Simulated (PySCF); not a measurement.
## Telling isomers of C$_{5}$H$_{6}$F$_{2}$O apart by NMR

One computed conformer, equivalent nuclei averaged, isolated molecule, non-relativistic Hamiltonian. Coordinates at the PBE0-D3(BJ)/def2-SVP level; couplings computed with B3LYP/pcJ-1 (spin–dipole term left out of most H,H and C,H couplings); shieldings: GIAO PBE0/pcSseg-1; PySCF 2.14.

Chemical shifts δ = σref − σ; 1H and 13C against TMS, all at this level. Multiplet labels drop J under 1 Hz and among equivalent protons, and merge close values. Unscaled 3J(H,H) run several per cent high. Vicinal couplings that depend on rotamer populations or ring flexing (ring, CH–CH, X–H and H–F types) are those of the one conformer. One-bond C–F couplings are unscaled and too large by tens of Hz. Shifts are as computed. Against solution values, carbons near 30 ppm lie about +2 ppm off and those near 130 ppm about +5 ppm. Of 1211 compounds with measured shifts, 218 miss one by over three times the rms of a fit or turn the order of signals round; such compounds aren't used in these exercises.

(1) Tabulate the signals of `C=C/C=C\OC(F)F`, `C=C=CCOC(F)F`, `C=C/C=C/OC(F)F`, `FC(F)/C=C\[C@@H]1CO1` and their relative energies.

(2) What is the quickest way to tell C=C/C=C/OC(F)F from FC(F)/C=C\[C@@H]1CO1?

(3) What is the quickest way to tell C=C/C=C\OC(F)F from C=C/C=C/OC(F)F?

(4) What is the quickest way to tell C=C/C=C\OC(F)F from FC(F)/C=C\[C@@H]1CO1?

Answers

(1) 
```json
{"SMILES": "C=C/C=C\\OC(F)F", "carbon types": "4×CH 1×CH2", "δC": "141.8, 137.2, 123.9, 121.1, 118.5", "δH": "7.02 (m, 1H), 5.97 (t, 1H), 5.90 (dq, 1H), 5.39 (m, 1H), 5.39 (m, 1H), 5.36 (ddd, 1H)", "E rel. (kcal/mol)": "0.0"}
{"SMILES": "C=C=CCOC(F)F", "carbon types": "1×C 2×CH 2×CH2", "δC": "224.5, 119.7, 90.7, 80.6, 65.8", "δH": "6.02 (t, 1H), 5.37 (quint, 1H), 5.10 (dt, 2H), 4.32 (dt, 2H)", "E rel. (kcal/mol)": "14.7"}
{"SMILES": "C=C/C=C/OC(F)F", "carbon types": "4×CH 1×CH2", "δC": "150.9, 140.1, 123.1, 119.0, 117.4", "δH": "6.56 (dtt, 1H), 6.23 (dt, 1H), 5.98 (t, 1H), 5.75 (m, 1H), 5.42 (dt, 1H), 5.30 (dq, 1H)", "E rel. (kcal/mol)": "0.0"}
{"SMILES": "FC(F)/C=C\\[C@@H]1CO1", "carbon types": "4×CH 1×CH2", "δC": "141.9, 136.8, 113.5, 51.0, 49.5", "δH": "7.10 (m, 1H), 6.04 (m, 1H), 5.85 (m, 1H), 3.03 (m, 1H), 2.78 (dd, 1H), 2.51 (ddd, 1H)", "E rel. (kcal/mol)": "15.2"}
```

Energies are electronic energies at PBE0/pcSseg-1 on these geometries, without zero-point or thermal terms, each for the one conformer computed, which needn't be the lowest.

(2) Both give the same number of carbon signals, with the same numbers of each carbon type, so the positions decide. The first has a terminal =CH2 carbon at 123.1 ppm, the second an epoxide ring carbon (CH2) at 51.0 ppm. Their most deshielded carbons lie at 150.9 and 141.9 ppm. In the proton spectra the most deshielded non-exchanging signals are 6.56 (dtt, J = 14.5, 2.2, 1.0 Hz, 1H) and 7.10 (m, 1H).

(3) Both give the same number of carbon signals, with the same numbers of each carbon type, so the positions decide. The first has an alkene CH at 137.2 ppm, the second an alkene carbon bearing oxygen (CH) at 150.9 ppm. Their most deshielded carbons lie at 141.8 and 150.9 ppm. In the proton spectra the most deshielded non-exchanging signals are 7.02 (m, 1H) and 6.56 (dtt, J = 14.5, 2.2, 1.0 Hz, 1H).

(4) Both give the same number of carbon signals, with the same numbers of each carbon type, so the positions decide. The first has a terminal =CH2 carbon at 123.9 ppm, the second an epoxide ring carbon (CH2) at 51.0 ppm. Their most deshielded carbons lie at 141.8 and 141.9 ppm.

Wall-clock times with 14 atoms in the input: PBE0/pcSseg-1 NMR shielding (4 runs), 15 to 21 s each; B3LYP/pcJ-1 indirect spin-spin coupling (4 runs), 52 to 75 s each. They ran on one thread (processor not recorded). The times give a sense of scale, and aren't a controlled comparison.
